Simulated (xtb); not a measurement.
BeCl, charge +3, singlet, geometry from GFN2-xTB of the parent state (such geometries of metal compounds can be far from the true shape) (a state made from the parent by changing its charge); GFN0-xTB (xtb).

Input for xtb:
```
$ xtb mol.xyz --gfn 0 --chrg 3 --uhf 0 --json

# file mol.xyz
2

Be    -0.00000000    -0.00000000    -1.34550453
Cl     0.00000000     0.00000000     0.31658930
```

The log (banner, timings and long lists left out):

```
   ID    Z sym.   atoms
    1    4 Be     1
    2   17 Cl     2

           -------------------------------------------------
          |                Calculation Setup                |
           -------------------------------------------------

           -------------------------------------------------
          |                 G F N 0 - x T B                 |
           -------------------------------------------------

          ...................................................
          :                      SETUP                      :
          :.................................................:
          :  # basis functions                  14          :
          :  # atomic orbitals                  13          :
          :  # shells                            5          :
          :  # electrons                         6          :
          :  electronic temp.          300.0000000     K    :
          :  accuracy                    1.0000000          :
          :  -> integral cutoff          0.2500000E+02      :
          :  -> integral neglect         0.1000000E-07      :
          ...................................................

         :::::::::::::::::::::::::::::::::::::::::::::::::::::
         ::                     SUMMARY                     ::
         :::::::::::::::::::::::::::::::::::::::::::::::::::::
         :: total energy               2.037108404177 Eh    ::
         :: gradient norm              0.146673375446 Eh/a0 ::
         :: HOMO-LUMO gap              0.000000000000 eV    ::
         ::.................................................::
         :: H0 energy                 -3.749383363103 Eh    ::
         :: repulsion energy           0.021794191388 Eh    ::
         :: electrostat energy         5.764816094077 Eh    ::
         :: -> Gsolv                   0.000000000000 Eh    ::
         ::    -> Gsasa                0.000000000000 Eh    ::
         ::    -> Gshift               0.000000000000 Eh    ::
         :: dispersion energy         -0.000118518184 Eh    ::
         :: short-range corr.          0.000000000000 Eh    ::
         :: add. restraining           0.000000000000 Eh    ::
         :: total charge               3.000000000000 e     ::
         :::::::::::::::::::::::::::::::::::::::::::::::::::::

           -------------------------------------------------
          |                Property Printout                |
           -------------------------------------------------

    * Orbital Energies and Occupations

         #    Occupation            Energy/Eh            Energy/eV
      -------------------------------------------------------------
         1        2.0000           -0.9377410             -25.5172
         2        2.0000           -0.4731965             -12.8763
         3        1.0000           -0.4624372             -12.5836 (HOMO)
         4        1.0000           -0.4624372             -12.5836 (LUMO)
         5                         -0.3845131             -10.4631
         6                         -0.1626427              -4.4257
         7                         -0.1626427              -4.4257
         8                         -0.0443724              -1.2074
         9                         -0.0391460              -1.0652
        10                         -0.0391460              -1.0652
        11                          0.0070560               0.1920
        12                          0.0070560               0.1920
        13                          0.6912107              18.8088
      -------------------------------------------------------------
                  HL-Gap            0.0000000 Eh            0.0000 eV
             Fermi-level            0.0000000 Eh            0.0000 eV

     #   Z          covCN         q      C6AA      α(0)
     1   4 Be       0.765     1.677    48.699    19.090
     2  17 Cl       0.765     1.323    66.109    12.428

 Mol. C6AA /au·bohr⁶  :        214.188945
 Mol. C8AA /au·bohr⁸  :       9213.009237
 Mol. α(0) /au        :         31.517796

Wiberg/Mayer (AO) data.
largest (>0.10) Wiberg bond orders for each atom

 ---------------------------------------------------------------------------
     #   Z sym  total        # sym  WBO       # sym  WBO       # sym  WBO
 ---------------------------------------------------------------------------
     1   4 Be   1.210 --     2 Cl   1.210
     2  17 Cl   1.210 --     1 Be   1.210
 ---------------------------------------------------------------------------

Topologies differ in total number of bonds
Writing topology from bond orders to xtbtopo.mol

 dipole moment from electron density (au)
     X       Y       Z
   0.0000  -0.0000  -1.8917  total (Debye):    4.808

           -------------------------------------------------
          | TOTAL ENERGY                2.037108404177 Eh   |
          | GRADIENT NORM               0.146673375446 Eh/α |
          | HOMO-LUMO GAP               0.000000000000 eV   |
           -------------------------------------------------

normal termination of xtb
```
